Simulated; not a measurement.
Results of a calculation; reference values are marked as such.
Species: Ts1.25+. Configuration: [Rn] 5f14 6d10 7s2 7p(up 2, down 1.75) (fractional occupations, a model configuration).

Level of theory: scalar-relativistic Kohn-Sham, r2SCAN, spin-polarised, spherical densities, finite nucleus; meta-GGA in the generalised Kohn-Sham scheme; Fermi nuclear charge, rms radius 6.13 fm (estimated from 0.836 A^(1/3) + 0.57 fm) (a radial shooting solver on a logarithmic mesh with Libxc functionals).

Energy parts (eV):
total: -1439352.14
kinetic: 1989563.07
electron-nucleus: -3909973.30
Hartree: 501244.18
exchange-correlation: -20186.09

Orbitals (lengths in bohr, moments of r in powers of bohr; <r^-3> diverges for s and p1/2; r(max) is where P^2 peaks):
orbital  occ.  eigenvalue (eV)       <r>  <r^-3>    r(max)
1s up       1        -217499.3  0.008965       -  0.004615
1s down     1        -217499.3  0.008965       -  0.004615
2s up       1        -45379.39   0.03773       -   0.03126
2s down     1        -45379.39   0.03773       -   0.03126
2p up       3        -32895.26   0.03920  144600   0.02995
2p down     3        -32895.26   0.03920  144600   0.02995
3s up       1        -12336.83   0.09918       -   0.09146
3s down     1        -12336.83   0.09918       -   0.09146
3p up       3        -9022.209    0.1105   38900    0.1017
3p down     3        -9022.207    0.1105   38890    0.1017
3d up       5        -7195.028    0.1026    3162   0.08485
3d down     5        -7195.027    0.1026    3162   0.08485
4s up       1        -3634.100    0.2115       -    0.2033
4s down     1        -3634.096    0.2115       -    0.2033
4p up       3        -2562.689    0.2413   11540    0.2316
4p down     3        -2562.686    0.2413   11540    0.2316
4d up       5        -1866.420    0.2498   891.0    0.2349
4d down     5        -1866.417    0.2498   891.0    0.2349
4f up       7        -1245.785    0.2361   208.4    0.1975
4f down     7        -1245.781    0.2361   208.4    0.1975
5s up       1        -1004.158    0.4155       -    0.4040
5s down     1        -1004.149    0.4155       -    0.4040
5p up       3        -645.9849    0.4857    3374    0.4686
5p down     3        -645.9782    0.4857    3374    0.4686
5d up       5        -387.1361    0.5439   235.6    0.5134
5d down     5        -387.1286    0.5439   235.6    0.5134
6s up       1        -219.2945    0.8243       -    0.7851
6s down     1        -219.2745    0.8243       -    0.7851
5f up       7        -152.8619    0.6251   43.10    0.5548
5f down     7        -152.8515    0.6251   43.10    0.5548
6p up       3        -115.8995     1.027   762.6    0.9549
6p down     3        -115.8915     1.027   762.4    0.9549
6d up       5         -42.6234     1.346   37.43     1.178
6d down     5         -42.5949     1.345   37.49     1.178
7s up       1         -35.6529     1.859       -     1.674
7s down     1         -35.4998     1.854       -     1.672
7p up       2         -15.6141     2.635   96.09     2.301
7p down  1.75         -15.3671     2.639   96.12     2.300

The highest occupied level is 7p down at -15.367 eV. Summed over all electrons, <r^2> = 80.10 bohr^2, which gives a Langevin (diamagnetic) susceptibility term of -63.4 x 10^-6 cm^3/mol. The spin density at the nucleus is -37.25 e/bohr^3 (1s -1.10, 2s 0.72, 3s 0.59, 4s 0.32, 5s 0.46, 6s 0.87, 7s -39.11). The electron density at the nucleus is 6.515e+07 e/bohr^3 (large components only). Spin moment in Bohr magnetons: 0.25.

Run time: the run behind this took 0.33 s (wall time) on one thread (processor not recorded).
